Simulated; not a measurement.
**Counterpoise correction, worked out**

The pair of CO2 (SMILES O=C=O, atoms 1–3) and SiH4 (SMILES [SiH4], atoms 4–8), both closed shells, in one local arrangement (a lower one may exist), relaxed at PBE0-D4/def2-TZVP:

O1  (-0.373, -1.271, -2.762)
C2  (-0.296, -0.185, -2.372)
O3  (-0.218, 0.903, -1.985)
Si4  (0.178, 0.115, 1.424)
H5  (-0.997, 1.020, 1.366)
H6  (1.403, 0.854, 1.032)
H7  (-0.030, -1.024, 0.492)
H8  (0.334, -0.413, 2.803)
(Å)

Computed with an electronic-structure code (basis: def2-TZVPPD); correlated methods freeze the cores.

CCSD(T) total energies in eV:

| system | geometry | basis functions | energy |
| --- | --- | --- | --- |
| pair | pair | all | -13055.34915 |
| CO2 | as in the pair | all (partner as ghosts) | -5124.92251 |
| SiH4 | as in the pair | all (partner as ghosts) | -7930.38993 |
| CO2 | as in the pair | its own | -5124.91552 |
| SiH4 | as in the pair | its own | -7930.38507 |
| CO2 | free (PBE0-D4 minimum) | its own | -5124.91569 |
| SiH4 | free (PBE0-D4 minimum) | its own | -7930.38544 |

Problem. Work out the interaction energy with and without the counterpoise correction, the superposition error, and the binding energy from the relaxed fragments.

Solution. Without correction: -13055.34915 − (-5124.91552) − (-7930.38507) = -0.04856 eV.
With correction (each fragment in the whole basis): -13055.34915 − (-5124.92251) − (-7930.38993) = -0.03671 eV = -0.85 kcal/mol.
The superposition error is the difference, 0.01185 eV, 24 % of the uncorrected value: each fragment borrows its partner's functions.
Deformation from the free shapes: 0.00017 eV for CO2 and 0.00037 eV for SiH4.
Binding energy from relaxed fragments: -0.03671 + 0.00017 + 0.00037 = -0.03617 eV = -0.83 kcal/mol (electronic, without zero-point energy; negative means bound). For comparison, the corrected interaction energy by CCSD(T) at an estimated basis limit (MP2 extrapolated from triple and quadruple zeta, plus CCSD(T) − MP2 in triple zeta) is -0.044 eV; triple zeta with the correction binds less.

No T1 diagnostic of these runs exceeds 0.019.

For scale, one of the runs: CCSD(T)/def2-TZVPPD, 233 basis functions, launched by `dft run in.yaml --threads 4 --pin off --events-out ev --progress --plain --max-ram 9574MiB`. The run took 58 s on 4 CPU threads of an Arm Neoverse V2 (shared host), with 4.1 GiB of host memory at its peak.
